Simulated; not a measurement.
Values are calculated unless marked as measured or tabulated.
Species: the uranium ion U90+. Configuration: [He] (the NIST ground configuration).

Code: a radial shooting solver on a logarithmic mesh with Libxc functionals. Model: Dirac Kohn-Sham, BLYP, spin-unpolarised, spherical densities, finite nucleus; Fermi nuclear charge, rms radius 5.8571 fm.

Energy parts (hartree):
| part | energy |
|---|---|
| total | -9638.1607 |
| kinetic | 12896.6561 |
| electron-nucleus | -22604.2606 |
| Hartree | 141.3241 |
| exchange-correlation | -71.8802 |

Orbitals (lengths in bohr, moments of r in powers of bohr):
orbital,occ.,eigenvalue (hartree),<r^4>,small-component weight
1s1/2,2,-4757.851,1.911e-07,1.28e-01

The highest occupied level is 1s1/2 at -129468 eV. The electron density at the nucleus is 4.943e+06 e/bohr^3. Summed over all electrons, <r^2> = 0.0005183 bohr^2, which gives a Langevin (diamagnetic) susceptibility term of -0.000411 x 10^-6 cm^3/mol.

Cost: the calculation behind this took 0.02 s (wall time) on one thread (processor not recorded).
